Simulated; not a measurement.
`F[SiH2][Si](Cl)(Cl)Cl` + H₂ → `F[SiH2][SiH](Cl)Cl` + HCl at 298.15 K and 1 bar (hydrogenolysis of the Si–Cl bond).

Program: an electronic-structure code. Geometries: PBE0-D4/def2-TZVP. ΔE: electronic, gas phase. CCSD(T)/CBS is the MP2 limit (def2-TZVPP, def2-QZVPP) plus CCSD(T) − MP2 in def2-TZVPP, frozen cores. This one scheme is used for every species. One conformer a species, not always the lowest.

```csv
species,CCSD(T)/CBS energy (Eh),H − E (kJ/mol),S (J/(mol·K))
`F[SiH2][Si](Cl)(Cl)Cl`,-2058.70441,94.5,408.9
H₂,-1.17544,35.1,130.4
`F[SiH2][SiH](Cl)Cl`,-1599.46845,108.2,378.4
HCl,-460.38127,26.6,186.8
```

H − E and S are ideal-gas, rigid-rotor, harmonic terms from PBE0-D4/def2-TZVP, for one conformer and one mirror image of each species. For small species the MP2-based limit differs from directly extrapolated CCSD(T) by up to some mEh (0.8 for H₂); such offsets cancel only in part. 1 Eh = 2625.50 kJ/mol, R = 8.31446 J/(mol·K).

Problem. By hand: ΔE, ΔH, ΔS and ΔG.

Solution. ΔE = (-1599.46845) + (-460.38127) − (-2058.70441) − (-1.17544) = 0.03013 Eh = 79.1 kJ/mol. Δ(H − E) = 108.2 + 26.6 − 94.5 − 35.1 = 5.2, so ΔH = 84.3 kJ/mol. ΔS = 378.4 + 186.8 − 408.9 − 130.4 = 25.9 J/(mol·K). ΔG = 84.3 − 298.15 × (25.9)/1000 = 76.6 kJ/mol.

Problem. By hand: the equilibrium constant, and the temperature at which ΔG would vanish if ΔH and ΔS stayed fixed.

Solution. log₁₀ K = −ΔG/(RT ln 10) = -13.4. ΔG = 0 at ΔH/ΔS = 3255 K, far beyond where these terms or the molecules hold.

ΔH outweighs TΔS. A doubt of 5 kJ/mol in ΔE shifts log₁₀ K by 0.9 here. Other conformers and mirror images would add mixing entropy, several J/(mol·K) or more a flexible species. Modes under 60 cm⁻¹, often nearly free rotors, make the harmonic entropy too high. These are equilibria of isolated gas molecules and say nothing of rates. Largest T1 diagnostic: 0.011 (customary marks: 0.02 for closed shells, 0.045 for open ones).

Wall-clock times of runs on species here (2 to 8 atoms): CCSD(T)/def2-QZVPP single point (2 runs), 0.15 to 0.95 s each on 2 threads; PBE0-D4/def2-TZVP relaxation (4 runs), 0.15 to 43 s each on 2 to 4 threads; MP2/def2-QZVPP single point (2 runs), 13 to 20 s each on 4 threads; PBE0-D4/def2-TZVP vibrational analysis (4 runs), 0.15 s to 3.3 min each on 2 to 4 threads. They ran on AMD EPYC 7B13 or Intel Xeon at 2.6 GHz (where recorded). Some hosts were shared, so the times are rough. The program was a development build.
